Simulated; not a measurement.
Correlation energies from several functionals, in hartree. Species: In3+ [Kr] 4d10; Pb3+ [Xe] 4f14 5d10 6s1; Mn+ [Ar] 3d5 4s1. Method: non-relativistic Kohn-Sham, exchange-only PBE, spin-polarised, spherical densities, point nucleus; computed with a radial shooting solver on a logarithmic mesh with Libxc functionals. Every spin shell is full or empty, so the densities are truly spherical. Functionals are evaluated on that one density, not self-consistently.

functional     In3+     Pb3+       Mn+
PW92        -4.5269  -8.4074   -1.9958
VWN5        -4.5469  -8.4418   -2.0059
PZ          -4.5248  -8.4142   -1.9843
PBEsol      -2.8459  -5.5323   -1.1680
LYP         -2.3855  -4.3564   -1.0386
AM05        -4.2198  -7.9306   -1.8310
OP (B88)    -2.3320  -4.2814  -0.99795
TPSS        -2.5208  -4.9442   -1.0135
revTPSS     -2.5481  -4.9823   -1.0316
SCAN        -2.4966  -4.9658   -1.0178
B95         -3.0780  -6.1589   -1.1961
Tao-Mo      -2.4339  -4.8397  -0.95338

Run times: 3 timed runs behind this took 0.24 to 0.42 s of wall time each, on one thread (processor not recorded).
